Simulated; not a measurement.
All-electron atom: Nd+ in [Xe] 4f4 6s0.5 5d0.5 (fractional occupations, a model configuration). Calculated with a radial shooting solver on a logarithmic mesh with Libxc functionals: scalar-relativistic Kohn-Sham, LDA (Slater exchange, Perdew-Wang correlation), spin-unpolarised, spherical densities, finite nucleus; Fermi nuclear charge, rms radius 4.9123 fm.

Normalised radial functions P(r) = r R(r), r in bohr:

| r | 5s | 5p | 4f |
|---|---|---|---|
| 0.002448 | 0.0750 | 0.0035 | 0.0000 |
| 0.00285 | 0.0837 | 0.0046 | 0.0000 |
| 0.003317 | 0.0929 | 0.0059 | 0.0000 |
| 0.003862 | 0.1026 | 0.0077 | 0.0000 |
| 0.004496 | 0.1124 | 0.0100 | 0.0000 |
| 0.005276 | 0.1228 | 0.0131 | 0.0000 |
| 0.006142 | 0.1321 | 0.0169 | 0.0000 |
| 0.00715 | 0.1404 | 0.0217 | 0.0000 |
| 0.008324 | 0.1470 | 0.0279 | 0.0000 |
| 0.009691 | 0.1510 | 0.0355 | 0.0000 |
| 0.01128 | 0.1513 | 0.0450 | 0.0000 |
| 0.01313 | 0.1468 | 0.0565 | 0.0000 |
| 0.01529 | 0.1361 | 0.0704 | 0.0001 |
| 0.01794 | 0.1168 | 0.0877 | 0.0002 |
| 0.02089 | 0.0896 | 0.1066 | 0.0003 |
| 0.02432 | 0.0532 | 0.1275 | 0.0005 |
| 0.02831 | 0.0078 | 0.1495 | 0.0008 |
| 0.03296 | -0.0451 | 0.1711 | 0.0014 |
| 0.03837 | -0.1024 | 0.1900 | 0.0024 |
| 0.04466 | -0.1588 | 0.2030 | 0.0040 |
| 0.052 | -0.2069 | 0.2061 | 0.0066 |
| 0.06102 | -0.2384 | 0.1937 | 0.0111 |
| 0.07104 | -0.2398 | 0.1627 | 0.0178 |
| 0.0827 | -0.2051 | 0.1099 | 0.0283 |
| 0.09627 | -0.1304 | 0.0357 | 0.0441 |
| 0.1121 | -0.0196 | -0.0552 | 0.0672 |
| 0.1305 | 0.1128 | -0.1520 | 0.1001 |
| 0.1519 | 0.2412 | -0.2376 | 0.1455 |
| 0.1768 | 0.3321 | -0.2911 | 0.2058 |
| 0.2075 | 0.3505 | -0.2901 | 0.2872 |
| 0.2416 | 0.2718 | -0.2207 | 0.3815 |
| 0.2812 | 0.1012 | -0.0860 | 0.4897 |
| 0.3274 | -0.1276 | 0.0927 | 0.6060 |
| 0.3811 | -0.3531 | 0.2750 | 0.7211 |
| 0.4437 | -0.5009 | 0.4096 | 0.8236 |
| 0.5166 | -0.5090 | 0.4491 | 0.9015 |
| 0.6014 | -0.3534 | 0.3670 | 0.9453 |
| 0.7057 | -0.0427 | 0.1560 | 0.9500 |
| 0.8215 | 0.3183 | -0.1225 | 0.9165 |
| 0.9564 | 0.6532 | -0.4175 | 0.8519 |
| 1.113 | 0.8857 | -0.6680 | 0.7648 |
| 1.296 | 0.9751 | -0.8282 | 0.6645 |
| 1.509 | 0.9239 | -0.8778 | 0.5598 |
| 1.757 | 0.7705 | -0.8241 | 0.4580 |
| 2.045 | 0.5702 | -0.6957 | 0.3644 |
| 2.4 | 0.3650 | -0.5219 | 0.2782 |
| 2.794 | 0.2101 | -0.3577 | 0.2091 |
| 3.252 | 0.1056 | -0.2201 | 0.1526 |
| 3.786 | 0.0457 | -0.1205 | 0.1075 |
| 4.408 | 0.0167 | -0.0578 | 0.0727 |
| 5.132 | 0.0050 | -0.0239 | 0.0465 |
| 5.974 | 0.0012 | -0.0083 | 0.0277 |
| 6.955 | 0.0002 | -0.0023 | 0.0151 |
| 8.161 | 0.0000 | -0.0005 | 0.0071 |
| 9.501 | 0.0000 | -0.0001 | 0.0030 |
| 11.06 | 0.0000 | 0.0000 | 0.0011 |
| 12.88 | 0.0000 | 0.0000 | 0.0003 |

5s: eigenvalue -45.680 eV, 4 radial nodes at r = 0.0290, 0.115, 0.302, 0.719 bohr, <r> = 1.47 bohr, 90 % of the charge inside 2.13 bohr. 5p: eigenvalue -27.305 eV, 3 radial nodes at r = 0.102, 0.303, 0.771 bohr, <r> = 1.73 bohr, 90 % of the charge inside 2.55 bohr. 4f: eigenvalue -7.021 eV, 0 radial nodes, <r> = 1.11 bohr, 90 % of the charge inside 1.99 bohr.

The calculation behind this took 0.19 s (wall time) on one thread (processor not recorded).
